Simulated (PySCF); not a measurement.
Excitations are Tamm–Dancoff values on a coarser integration grid. The basis has no diffuse functions, so Rydberg states are missing or too high.

C₅H₅NO, SMILES `O=C1C=CN=CC1` (charge 0, multiplicity 1)

The numbers are results of PBE-D3(BJ)/def2-TZVP // B3LYP-D3(BJ)/def2-SVP in PySCF, not measurements.

```yaml
HOMO: -5.81 eV
dipole_moment: 1.80 D
HOMO–LUMO gap: 2.42 eV
LUMO: -3.39 eV
S1 excitation (TDA): 2.53 eV
S1 oscillator strength: 0.000
brightest of the four lowest singlets (TDA): 4.57 eV
T1 excitation (TDA): 2.26 eV
S1–T1 gap (TDA): 0.27 eV
total_energy: -8795.45 eV
cost: roughly 7 core-minutes
```

Bonded distances (Å): O1–C2 1.216, C2–C3 1.469, C2–C7 1.527, C3–C4 1.355, C3–H8 1.092, C4–N5 1.402, C4–H9 1.095, N5–C6 1.281, C6–C7 1.499, C6–H10 1.101, C7–H11 1.106, C7–H12 1.106. Bond angles (°): O1–C2–C3 123.6, O1–C2–C7 121.7, C3–C2–C7 114.7, C2–C3–C4 120.7, C2–C3–H8 117.5, C4–C3–H8 121.7, C3–C4–N5 125.5, C3–C4–H9 120.3, N5–C4–H9 114.1, C4–N5–C6 117.9, N5–C6–C7 125.5, N5–C6–H10 117.4, C7–C6–H10 117.1, C2–C7–C6 115.6, C2–C7–H11 108.7, C2–C7–H12 108.7, C6–C7–H11 109.6, C6–C7–H12 109.6, H11–C7–H12 104.0.
Charge 0, spin multiplicity 1.
